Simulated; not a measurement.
The gradient vanishes at this geometry of [GeH4]+ (point group C3v).

```xyz
5

Ge     0.2493    -0.1779    -0.2528
H     -0.8800    -0.6123    -1.1620
H      0.7584    -1.1184     0.8177
H     -1.1140     0.7949     1.1306
H      0.9863     1.1137    -0.5333
```
Charge +1, spin multiplicity 2.

Minimum or saddle, according to Hartree-Fock/def2-TZVP, unrestricted?

Minimum. Modes (cm⁻¹): 394, 394, 575, 855, 918, 919, 2330, 2367, 2368. At this point <S²> = 0.75.
